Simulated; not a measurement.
Consider the ligand exchange at the Si–C bond: `N=[CH][AlH][CH2][SiH3]` + `OB(F)F` → `FB(F)O[SiH3]` + `[CH3][AlH][CH]=N`.

Isolated molecules relaxed with PBE0-D4/def2-TZVP; ΔE leaves out vibrations. CCSD(T)/CBS adds triple-zeta CCSD(T) − MP2 to the extrapolated MP2 energy (def2 sets, frozen cores). This one scheme is used for every species. DFT in def2-TZVPP. B3LYP here is the variant with VWN-RPA as its local correlation; programs differ in this. One conformer a species, not always the lowest.

`N=[CH][AlH][CH2][SiH3]`:

```xyz
13

N     3.314   -0.567   -0.473
C     2.062   -0.789   -0.597
Al    0.764   -0.126    0.741
C    -1.157   -0.409    0.618
Si   -2.022    0.820   -0.491
H     3.510   -0.027    0.376
H     1.794   -1.365   -1.493
H     1.450    0.685    1.923
H    -1.355   -1.411    0.220
H    -1.606   -0.347    1.616
H    -1.484    0.722   -1.877
H    -1.778    2.209   -0.012
H    -3.493    0.605   -0.550
```

`OB(F)F`:

Z-matrix (Å, degrees):
```
B
O 1 1.345
F 1 1.327 2 122.2
F 1 1.317 2 119.5 3 -180.0
H 2 0.960 1 113.5 3 -0.0
```

`FB(F)O[SiH3]`:

```xyz
8

F     1.467    0.087    2.331
B     0.468    0.052    1.471
F    -0.765    0.057    1.962
O     0.706    0.011    0.154
Si   -0.270   -0.041   -1.188
H    -1.128    1.168   -1.226
H     0.633   -0.073   -2.359
H    -1.110   -1.262   -1.145
```

`[CH3][AlH][CH]=N`:

Cartesian coordinates in Å:
```
C 0.495 -0.717 -1.525
Al 0.893 -0.178 0.298
C -0.536 0.681 1.375
N -1.660 0.808 0.781
H 1.148 -0.207 -2.240
H -0.542 -0.490 -1.783
H 0.660 -1.790 -1.667
H 2.321 -0.396 0.969
H -0.413 1.036 2.413
H -2.365 1.254 1.377
```

| level | ΔE (kJ/mol) | difference from CCSD(T)/CBS |
| --- | --- | --- |
| PBE0-D4 | -65.8 | 10.5 |
| B3LYP-D4 | -80.3 | -4.0 |
| B2PLYP | -81.7 | -5.4 |
| B3LYP | -83.1 | -6.8 |
| HF/def2-TZVPP | -100.4 | -24.1 |
| SCS-MP2/def2-TZVPP | -81.4 | -5.1 |
| CCSD/def2-TZVPP | -79.2 | -2.9 |
| HF/def2-QZVPP | -102.0 | -25.7 |
| SCS-MP2/def2-QZVPP | -82.4 | -6.1 |
| MP2/CBS(def2) | -76.5 | -0.2 |
| CCSD(T)/CBS | -76.3 | 0 |

Largest T1 diagnostic among the species: 0.012.

From PBE to PBE0 (25 % exact exchange), in def2-TZVPP and without D4, ΔE moves by −4.5 kJ/mol. In def2-TZVPP, CCSD(T) changes the Hartree–Fock value by +25.2 kJ/mol (the triples alone add +4.0 kJ/mol) and MP2 changes it by +25.0 kJ/mol.

CCSD(T)/CBS has its own doubt, a few kJ/mol and more with outer-core shells, so smaller differences from it don't rank the levels.

Wall times of runs on species here (5 to 13 atoms): PBE0-D4/def2-TZVPP single point (4 runs), 0.75 to 4.4 s each on 2 to 4 threads; B3LYP-D4/def2-TZVPP single point (4 runs), 1.1 to 7 s each on 2 to 4 threads; MP2/def2-QZVPP single point (3 runs), 12 to 34 s each on 2 to 4 threads; CCSD(T)/def2-TZVPP single point (4 runs), 7 s to 2.1 min each on 2 to 4 threads; PBE0-D4/def2-TZVP vibrational analysis (3 runs), 20 s to 2 min each on 2 to 4 threads; CCSD(T)/def2-QZVPP single point, 68 s on 4 threads. They ran on various Arm Neoverse and Intel Xeon processors (where recorded). Some hosts were shared with other jobs. The program was a development build.
